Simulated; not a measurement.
Results of a calculation; reference values are marked as such.
Species: Nd LX. Configuration: 1s1. Code: a radial shooting solver on a logarithmic mesh with Libxc functionals. Model: scalar-relativistic Kohn-Sham, r2SCAN, spin-polarised, spherical densities, finite nucleus; open shells are filled with parallel spins first (spin-orbit coupling, left out, can overturn this in heavy ions); meta-GGA in the generalised Kohn-Sham scheme; Fermi nuclear charge, rms radius 4.9123 fm.

Normalised radial functions P(r) = r R(r), r in bohr:

```
   r/bohr * 2s up (the largest magnitude, 3.44, reaches the edge; | marks zero)
 0.001773                             |     *
 0.002148                             |     *
 0.002603                             |      *
 0.003129                             |       *
 0.003791                             |         *
 0.004557                             |          *
 0.005521                             |           *
 0.006637                             |            *
 0.008042                             |             *
 0.009744                             |             *
  0.01171                             |             *
  0.01419                             |             *
  0.01706                             |           *
  0.02067                             |        *
  0.02504                             |    *
   0.0301                             *
  0.03648                      *      |
  0.04384                *            |
  0.05312         *                   |
  0.06437    *                        |
  0.07737  *                          |
  0.09375   *                         |
   0.1127       *                     |
   0.1365            *                |
   0.1641                  *          |
   0.1989                       *     |
    0.241                           * |
   0.2896                            *|
```

2s up (empty): eigenvalue -12648.3 eV, 1 radial node at r = 0.0300 bohr, <r> = 0.0938 bohr, 90 % of the charge inside 0.144 bohr.

Timing: the run behind this took 0.02 s of wall time on one thread (processor not recorded).
